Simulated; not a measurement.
The table gives one normalised radial function P(r) = r R(r) of Es2+ in [Rn] 5f11 (r in bohr). All-electron calculation, scalar-relativistic Kohn-Sham, PBE, spin-polarised, spherical densities, finite nucleus; open shells are filled with parallel spins first (spin-orbit coupling, left out, can overturn this in heavy ions); Fermi nuclear charge, rms radius 5.85 fm (estimated from 0.836 A^(1/3) + 0.57 fm); hard spherical wall at 3.5 bohr. Program: a radial shooting solver on a logarithmic mesh with Libxc functionals.

r,P
0.0005069,0.0565
0.0007745,0.0736
0.001174,0.0933
0.001794,0.1152
0.00272,0.1348
0.004156,0.1449
0.00635,0.1316
0.009626,0.0783
0.01471,-0.0275
0.02248,-0.1580
0.03407,-0.2105
0.05207,-0.0514
0.07893,0.2408
0.1206,0.2020
0.1843,-0.3080
0.2794,-0.2268
0.4269,0.5375
0.6523,0.0980
0.9888,-0.9552
1.511,-0.8624
2.29,-0.2727
3.5,0.0000

Which n and l does it have? It may be an empty orbital.

Answer. n = 6, l = 0: the number of nodes gives n - l - 1 = 5, the rise at small r (about r^(l+1), flatter next to the nucleus through relativity) gives l, and the extent must fit the shell. The curve is that of 6s down; the table hardly tells the two spins apart. 6s down: eigenvalue -68.901 eV, 5 radial nodes at r = 0.0134, 0.0561, 0.145, 0.316, 0.675 bohr, <r> = 1.28 bohr, 90 % of the charge inside 1.83 bohr.

Run time: the run behind this took 0.42 s of wall time on one thread (processor not recorded).
